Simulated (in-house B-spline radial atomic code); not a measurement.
Radial electron density of Cf, [Rn] (5f5/2)6 (5f7/2)4 7s2. Level of theory: Dirac-Hartree-Fock, average of the jj configuration, Fermi nucleus of rms radius 5.84348 fm; calculated with a radial B-spline atomic code at the basis-set limit.

Columns: r (bohr), 4πr²n(r) (electrons per bohr), bar.

```
0.000259    5.249 #
0.000329    7.422 ##
0.000417    10.35 ##
0.000529    14.31 ###
0.000671     19.6 ####
0.000852    26.61 ######
 0.00108    35.64 ########
 0.00137    47.13 ###########
 0.00174     61.4 ##############
 0.00221    78.36 ##################
  0.0028    97.31 ######################
 0.00356    117.4 ###########################
 0.00451      136 ###############################
 0.00573    150.5 ##################################
 0.00727    157.6 ####################################
 0.00922    155.8 ####################################
  0.0117      147 ##################################
  0.0148    138.3 ################################
  0.0188    139.3 ################################
  0.0239      156 ####################################
  0.0303    180.4 #########################################
  0.0385    192.8 ############################################
  0.0488    179.6 #########################################
   0.062    158.6 ####################################
  0.0787    163.8 #####################################
  0.0998    187.4 ###########################################
   0.127    177.7 #########################################
   0.161    134.5 ###############################
   0.204    123.9 ############################
   0.259    141.2 ################################
   0.328    116.7 ###########################
   0.417    66.94 ###############
   0.529    48.88 ###########
   0.671     45.8 ##########
   0.851    33.94 ########
    1.08    21.87 #####
    1.37    14.08 ###
    1.74    7.852 ##
    2.21    3.459 #
     2.8    1.441 
    3.55   0.7873 
    4.51   0.4925 
    5.72   0.2444 
    7.26  0.07962 
    9.21   0.0152 
    11.7  0.00146 
    14.8 6.353e-05
```

On this grid the curve has 4 maxima, near 0.00727, 0.0385, 0.0998, 0.259 bohr.

The 5f7/2 radial function P(r) = rR(r), positive near the nucleus, with its small component Q(r) (sign convention: Q ≈ (P' + κP/r)/2c):

| r (bohr) | P | Q |
| --- | --- | --- |
| 0.0188 | 0.001591 | -0.000134 |
| 0.0303 | 0.008067 | -0.0006593 |
| 0.0488 | 0.03541 | -0.002776 |
| 0.0787 | 0.1258 | -0.009368 |
| 0.127 | 0.3235 | -0.02273 |
| 0.204 | 0.4983 | -0.03414 |
| 0.328 | 0.2414 | -0.02423 |
| 0.529 | -0.5253 | 0.003199 |
| 0.851 | -0.9827 | 0.01631 |
| 1.37 | -0.7429 | 0.01026 |
| 2.21 | -0.3378 | 0.003391 |
| 3.55 | -0.1014 | 0.0007346 |
| 5.72 | -0.01708 | 9.301e-05 |
| 9.21 | -0.001135 | 4.985e-06 |

Cost: the calculation behind this took 2 s of wall time on one thread (processor not recorded).
